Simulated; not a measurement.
Reaction (ligand exchange at the Si–C bond): `F[SiH2]C(Cl)Br` + NH₃ → `N[SiH2]F` + `ClCBr`

Gas-phase electronic energies from the program, PBE0-D4/def2-TZVP geometries. CCSD(T)/CBS is the MP2 limit (def2-TZVPP, def2-QZVPP) plus CCSD(T) − MP2 in def2-TZVPP, frozen cores. This one scheme is used for every species. Functionals use def2-TZVPP. B3LYP here is the variant with VWN-RPA as its local correlation; programs differ in this. For Br outer-core shells are correlated without core-valence functions, which leaves a few kJ/mol of doubt a bond. Scalar relativity is left out up to krypton. One conformer a species, not always the lowest.

`F[SiH2]C(Cl)Br`:

```xyz
8

F    -0.614   -2.056    0.167
Si   -0.190   -0.723   -0.603
C     0.045    0.658    0.653
Cl    1.292    0.266    1.834
Br    0.513    2.204   -0.440
H     1.096   -0.947   -1.291
H    -1.290   -0.348   -1.517
H    -0.852    0.946    1.198
```

NH₃:

Z-matrix (Å, degrees):
```
N
H 1 1.013
H 1 1.013 2 107.1
H 1 1.013 2 107.1 3 -114.5
```

`N[SiH2]F`:

Z-matrix (Å, degrees):
```
Si
F 1 1.605
N 1 1.696 2 114.6
H 1 1.479 2 105.8 3 -119.3
H 1 1.479 2 105.8 3 119.3
H 3 1.006 1 122.0 2 77.5
H 3 1.006 1 122.0 2 -77.5
```

`ClCBr`:

Z-matrix (Å, degrees):
```
C
Cl 1 1.755
Br 1 1.930 2 113.3
H 1 1.085 2 108.8 3 -119.0
H 1 1.085 2 108.8 3 119.0
```

CCSD(T)/CBS gives -0.73 eV.

(1) Another level gave -0.76 eV. Which?
A. B3LYP-D4/def2-TZVPP
B. PBE-D4/def2-TZVPP
C. B3LYP/def2-TZVPP
D. HF/def2-TZVPP

Largest T1 diagnostic among the species: 0.011.

## Answers

(1) A. B3LYP-D4 -0.76, B3LYP -0.86, PBE-D4 -0.68, HF/def2-TZVPP -0.98 eV.

The D4 term adds +0.09 eV with B3LYP and +0.05 eV with PBE0; it sums over pairs of atoms, weighted by their polarisabilities, and B3LYP, whose exchange is more repulsive, gets the larger term. From PBE to PBE0 (25 % exact exchange), in def2-TZVPP and without D4, ΔE moves by −0.05 eV.

CCSD(T)/CBS has its own doubt, a few kJ/mol and more with outer-core shells, so smaller differences from it don't rank the levels.

Wall times of runs on species here (4 to 8 atoms): PBE-D4/def2-TZVPP single point (4 runs), 0.85 to 2.7 s each; PBE0-D4/def2-TZVPP single point (4 runs), 0.46 to 4.3 s each; MP2/def2-QZVPP single point (3 runs), 4.7 to 24 s each; PBE0-D4/def2-TZVP relaxation (4 runs), 2.4 to 42 s each; CCSD(T)/def2-TZVPP single point (4 runs), 1.6 s to 3.7 min each; PBE0-D4/def2-TZVP vibrational analysis (3 runs), 7.5 to 43 s each. They ran on 2 to 4 threads of various AMD EPYC and Arm Neoverse processors (where recorded). Some hosts were shared with other jobs. The program was a development build.
